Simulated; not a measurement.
Reactions of C4H10F2GeO2, SMILES `CC[O][Ge]([F])([F])[O]CC`.

Computed with an electronic-structure code on PBE0-D4/def2-TZVP structures; ΔE is electronic, products minus reactants. CCSD(T)/CBS is the MP2 limit (def2-TZVPP, def2-QZVPP) plus CCSD(T) − MP2 in def2-TZVPP, frozen cores. This one scheme is used for every species, atoms too. For atomizations the MP2-based limit and the directly extrapolated one differ by several kJ/mol either way, and by 10 to 25 for some Ge, Se and Sn compounds, so smaller differences from it don't rank the levels. DFT in def2-TZVPP. No spin–orbit coupling; open shells (•) take unrestricted orbitals. Spin–orbit coupling would lower the free atoms: a little for C, F, O; clearly for Ge. Elements past krypton have def2 core potentials. Bonds to Ge, Sn are less sure, by a few kJ/mol each and by 10 to 20 or more in all where they break to atoms, as the def2 sets lack core-valence functions. Scalar relativity is left out up to krypton. One conformer a species, not always the lowest.

```csv
reaction,CCSD(T)/CBS(def2) (kJ/mol)
`CC[O][Ge]([F])([F])[O]CC` + H₂ → `CC[O][GeH]([F])[F]` + `CCO`,25
`CC[O][Ge]([F])([F])[O]CC` + `[SnH4]` → `CC[O][GeH]([F])[F]` + `CC[O][SnH3]`,?
`CC[O][Ge]([F])([F])[O]CC` + `CCO` → `CC[O][Ge]([F])([O]CC)[O]CC` + H–F,14
`CC[O][Ge]([F])([F])[O]CC` → 4 C• + 2 F• + Ge• + 10 H• + 2 O•,7516
`CC[O][Ge]([F])([F])[O]CC` → `CC[O][GeH]([F])[F]` + `CC=O`,128
```

Q: Fill in the missing values. (Estimate.)

A: the program gave: `CC[O][Ge]([F])([F])[O]CC` + `[SnH4]` → `CC[O][GeH]([F])[F]` + `CC[O][SnH3]`: +23.0 kJ/mol.

Largest T1 diagnostic: 0.014, for `CC=O`.

Wall times of runs on species here (2 to 26 atoms): CCSD(T)/def2-QZVPP single point (3 runs), 0.15 to 3.9 s each on 2 threads, plus one NVIDIA H100 GPU for one of the runs; CCSD(T)/def2-TZVPP single point (9 runs), 0.1 s to 4.6 min each on 2 to 11 threads, plus one NVIDIA H100 GPU for 3 of the runs. They ran on AMD EPYC 7R13 or Arm Neoverse V1 (where recorded). Some hosts and some GPUs were shared, and the program was a development build.
